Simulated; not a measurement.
W2+, 72 electrons, occupied as [Kr] 4d10 4f14 5s2 5p5.5 5d4 6s0.5 (fractional occupations, a model configuration). All-electron calculation, Dirac Kohn-Sham, XLYP, spin-unpolarised, spherical densities, point nucleus; open shells fill j = l - 1/2 first. Program: a radial shooting solver on a logarithmic mesh with Libxc functionals.

Spin-orbit splittings of the eigenvalues, e(l+1/2) - e(l-1/2), with zeta = 2 splitting/(2l+1) and mean radii in bohr:

| shell | occ. | splitting (eV) | zeta (eV) | <r> j=l-1/2 | <r> j=l+1/2 |
|---|---|---|---|---|---|
| 2p | 6 | 1353 | 902.3 | 0.06364 | 0.07160 |
| 3p | 6 | 292.7 | 195.1 | 0.1905 | 0.2053 |
| 3d | 10 | 63.64 | 25.45 | 0.1796 | 0.1842 |
| 4p | 6 | 67.85 | 45.24 | 0.4545 | 0.4879 |
| 4d | 10 | 12.50 | 5.000 | 0.5047 | 0.5162 |
| 4f | 14 | 2.242 | 0.6406 | 0.6018 | 0.6113 |
| 5p | 5.5 | 9.970 | 6.647 | 1.171 | 1.272 |
| 5d | 4 | 0.8772 | 0.3509 | 1.812 | 1.869 |

The run behind this took 0.19 s of wall time on one thread (processor not recorded).
